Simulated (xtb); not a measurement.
Cl₄V, quartet, geometry from GFN2-xTB of the parent state (such geometries of metal compounds can be far from the true shape) (another spin typed on purpose, not shown lowest).

Input for xtb:
```
$ xtb mol.xyz --gfn 0 --chrg 0 --uhf 3 --json

# file mol.xyz
5

V      0.00000000     0.00000000     0.00000000
Cl     1.68640898    -0.39049992    -1.07430154
Cl     0.63181644     0.30687967     1.91238648
Cl    -0.90946576     1.55036739    -0.95907361
Cl    -1.40875965    -1.46674714     0.12098867
```

### Question
Give the partial charges in atom order at the level GFN0-xTB (xtb).

### Answer
V1 0.89, Cl2 -0.22, Cl3 -0.22, Cl4 -0.22, Cl5 -0.22

### Question
Estimate the total energy that GFN0-xTB returns for this input.

### Answer
-18.9620 Eh
